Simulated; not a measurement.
Program: an electronic-structure code. Geometries: PBE0-D4/def2-TZVP. ΔE: electronic, gas phase. CBS: MP2 limit from def2 TZ/QZ plus the TZ coupled-cluster correction, frozen cores. Functionals use def2-TZVPP. B3LYP here is the variant with VWN-RPA as its local correlation; programs differ in this. For Se outer-core shells are correlated without core-valence functions, which leaves a few kJ/mol of doubt a bond. Scalar relativity is left out up to krypton. One conformer a species, not always the lowest.

`CO[SiH](C)[SeH]` + `OC(F)(F)[SiH3]` → `CO[SiH](C)F` + `OC(F)([SiH3])[SeH]`  (redistribution)

CCSD(T)/CBS gives -0.68 eV.

Task: Another level gave -0.54 eV. Which?
A. SCS-MP2/def2-TZVPP
B. PBE-D4/def2-TZVPP
C. B3LYP/def2-TZVPP
D. ωB97M-V/def2-TZVPP

Result: B. PBE-D4 -0.54, SCS-MP2/def2-TZVPP -0.71, B3LYP -0.63, ωB97M-V -0.59 eV.

Largest T1 diagnostic among the species: 0.013.

From PBE to PBE0 (25 % exact exchange), in def2-TZVPP and without D4, ΔE moves by +0.03 eV. In def2-TZVPP, CCSD(T) changes the Hartree–Fock value by −0.14 eV (the triples alone add −0.01 eV) and MP2 changes it by −0.19 eV.

CCSD(T)/CBS has its own doubt, a few kJ/mol and more with outer-core shells, so smaller differences from it don't rank the levels.

Wall-clock times of runs on species here (9 to 13 atoms): PBE-D4/def2-TZVPP single point (4 runs), 2.2 to 3.2 s each on 2 to 4 threads, plus one NVIDIA H100 GPU for one of the runs; PBE0-D4/def2-TZVP vibrational analysis (2 runs), 2.7 to 2.8 min each on 4 threads. They ran on various AMD EPYC and Arm Neoverse processors. The hosts and some GPUs were shared with other jobs. The program was a development build.
